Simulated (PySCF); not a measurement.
Species: C₂H₁₂SSi₄.
Bonds: C1–S2, S2–Si3, Si3–C4, Si3–Si5, Si5–Si6, Si6–Si7, Si3–Si7. Hydrogens: H8, H9, H10 on C1; H11, H12, H13 on C4; H14, H15 on Si5; H16, H17 on Si6; H18, H19 on Si7.

Definitions: NICS(0) = −σiso at the ring centroid; NICS(1) = −σiso and NICS(1)zz = −σzz at ±1 Å along the ring normal z. Level: GIAO PBE0/pcSseg-1 (PySCF, non-relativistic, gas phase) on the GFN2-xTB geometry, one conformer.

Ring bond lengths (Å), with Mayer bond orders in brackets: Si3–Si5 2.385 (0.81), Si5–Si6 2.357 (0.85), Si6–Si7 2.357 (0.86), Si7–Si3 2.385 (0.80).

Question: Give the NICS values of each ring in ppm.

Answer: 
```tsv
ring	type	NICS(0)	NICS(1), two faces	NICS(1)zz, two faces	rms pucker (Å)	centre to ring atoms, mean (Å)
Si3–Si5–Si6–Si7	4-membered ring with 4 Si; formal bonds all single	2.1	-1.3 / -0.7	4.7 / 5.1	0.01	1.68
```

Question: What can be read from them?

Answer: 
- Si3–Si5–Si6–Si7: mean NICS(1)zz 4.9 ppm, deshielded. Si3, Si5, Si6, Si7 have four or more neighbours, so the value isn't read as a sign of a π ring current.

Question: What field does 14.1 T along the ring normal induce along that normal at the first NICS(1) probe listed for ring Si3–Si5–Si6–Si7, 1 Å off the ring?

Answer: NICSzz × B0 = 4.7 ppm × 14.1 T = 66 μT, along the applied field.

Conformer computed: `[CH3:1][S:2][Si:3]1([CH3:4])[SiH2:5][SiH2:6][SiH2:7]1`: C1–S2–Si3–C4 178°.

Time and hardware: the PBE0/pcSseg-1 NMR shielding run behind this (19 atoms in its input) needed 81 s of wall time on one thread of Arm Neoverse N1, with a peak memory of 1 GiB. The host was shared with other jobs.
